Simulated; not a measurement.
Two structures of CH$_{8}$ClNSi, closed shell, reached by relaxing down either side of one saddle point (PBE0-D4/def2-TZVP). Energies are electronic, without zero-point energy. Program: an electronic-structure code. Basis: def2-TZVPP and def2-QZVPP. Cores are frozen in the correlated methods. Extrapolation: Hartree–Fock as exp(−7.88 √X), correlation as X^−2.97. First:

Si1  (1.232, -0.531, -1.290)
N2  (1.574, 0.595, -0.063)
H3  (2.448, -0.711, -2.111)
H4  (0.759, -1.785, -0.665)
Cl5  (-0.262, 0.030, -2.614)
H6  (-1.450, 0.987, 1.729)
C7  (-1.746, 0.045, 1.265)
H8  (0.912, 0.742, 0.683)
H9  (2.081, 1.439, -0.275)
H10  (-2.728, -0.242, 1.639)
H11  (-1.028, -0.736, 1.518)
H12  (-1.792, 0.168, 0.183)
(Å)

Second:

Si1  (-0.123, -0.500, -0.985)
N2  (1.514, 0.575, 0.949)
H3  (0.610, 0.628, -1.600)
H4  (0.755, -1.584, -0.494)
Cl5  (-1.083, -1.386, -2.629)
H6  (1.500, 0.103, 1.845)
C7  (-1.527, -0.028, 0.146)
H8  (2.439, 0.446, 0.556)
H9  (1.397, 1.566, 1.124)
H10  (-2.202, 0.651, -0.380)
H11  (-1.184, 0.452, 1.061)
H12  (-2.098, -0.922, 0.406)
(Å)

Problem. Which bonds change from the first to the second?

Solution. SiNH₄Cl ([NH2][SiH2][Cl]) + CH₄ → CH₅ClSi ([CH3][SiH2][Cl]) + NH₃; bonds formed: Si1–C7, N2–H6; bonds broken: Si1–N2, H6–C7.

Problem. Give the saddle point's structure and its height above each. (To be estimated.)

Solution. The calculation gives: 2.990 eV above the first and 2.445 eV above the second (CCSD(T) at an estimated basis limit (MP2 extrapolated from triple and quadruple zeta, plus CCSD(T) − MP2 in triple zeta)).
```
12
angstrom
Si 0.4434 -0.4634 -0.8223
N 1.1653 0.7701 0.3711
H 1.6443 -0.5541 -1.7228
H 0.3827 -1.8584 -0.3177
Cl -0.8163 0.3279 -2.2772
H 0.0516 0.5121 0.7749
C -1.2629 -0.1742 0.6662
H 2.0051 0.4982 0.8709
H 1.2808 1.7004 -0.0153
H -1.8534 0.7439 0.7700
H -1.1762 -0.6556 1.6496
H -1.8644 -0.8472 0.0527
```

T1 diagnostic: at most 0.010.

Labels in which every atom is bracketed show which atoms are joined, not bond orders.

For scale, one of the runs: CCSD(T)/def2-TZVPP, 258 basis functions, launched by `dft run in.yaml --threads 4 --pin off --events-out ev --progress --plain --max-ram 9574MiB`. The run took 120 s on 4 CPU threads of an Arm Neoverse V2 (shared host), with 5.7 GiB of host memory at its peak.
